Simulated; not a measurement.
Species: the iridium ion Ir3+. Configuration: [Kr] 4d10 4f14 5s2 5p4 5d6 6d2 (not the ground configuration).

Calculated with a radial shooting solver on a logarithmic mesh with Libxc functionals: Dirac Kohn-Sham, Wu-Cohen GGA, spin-unpolarised, spherical densities, finite nucleus; open shells fill j = l - 1/2 first; Fermi nuclear charge, rms radius 5.4032 fm.

Energy parts (hartree):
total: -17845.7699
kinetic: 20325.0978
electron-nucleus: -44644.6408
Hartree: 6819.4051
exchange-correlation: -345.6321

Orbitals (lengths in bohr, moments of r in powers of bohr; r(90%) holds 90 % of the orbital's charge):
orbital,occ.,eigenvalue (hartree),r(90%),<1/r>,<r^2>,small-component weight
1s1/2,2,-2794.080,0.0318,92.12,0.0004198,8.50e-02
2s1/2,2,-490.0403,0.114,22.55,0.006362,1.94e-02
2p1/2,2,-469.7028,0.100,22.53,0.004516,1.95e-02
2p3/2,4,-409.8840,0.111,18.59,0.005709,1.74e-02
3s1/2,2,-116.0763,0.279,8.281,0.04140,6.44e-03
3p1/2,2,-106.9210,0.271,8.198,0.03783,6.39e-03
3p3/2,4,-93.82414,0.292,7.175,0.04431,5.79e-03
3d3/2,4,-78.45969,0.265,7.072,0.03413,5.68e-03
3d5/2,6,-75.62894,0.271,6.835,0.03590,5.52e-03
4s1/2,2,-26.26603,0.608,3.495,0.2024,2.16e-03
4p1/2,2,-22.39580,0.620,3.386,0.2073,2.07e-03
4p3/2,4,-19.29595,0.668,3.030,0.2410,1.84e-03
4d3/2,4,-12.93272,0.705,2.823,0.2575,1.64e-03
4d5/2,6,-12.35697,0.722,2.740,0.2697,1.58e-03
5s1/2,2,-5.42592,1.38,1.414,1.042,5.38e-04
4f5/2,6,-4.25713,0.854,2.342,0.3397,1.20e-03
5p1/2,2,-4.18056,1.50,1.297,1.214,4.64e-04
4f7/2,8,-4.14165,0.866,2.309,0.3492,1.18e-03
5p3/2,2,-3.64561,1.62,1.176,1.422,4.02e-04
5d3/2,4,-1.91063,2.08,0.9255,2.242,2.59e-04
5d5/2,2,-1.84516,2.13,0.9006,2.353,2.48e-04
6d3/2,2,-0.64889,5.12,0.3522,14.54,5.06e-05
6d5/2,0,-0.63850,5.19,0.3471,14.97,4.96e-05

The highest occupied level is 6d3/2 at -17.657 eV. The density falls to 0.001 e/bohr^3 at r = 4.93 bohr. Summed over all electrons, <r^2> = 60.10 bohr^2, which gives a Langevin (diamagnetic) susceptibility term of -47.6 x 10^-6 cm^3/mol. The electron density at the nucleus is 1.819e+06 e/bohr^3.

Cost: the calculation behind this took 0.17 s (wall time) on one thread (processor not recorded).
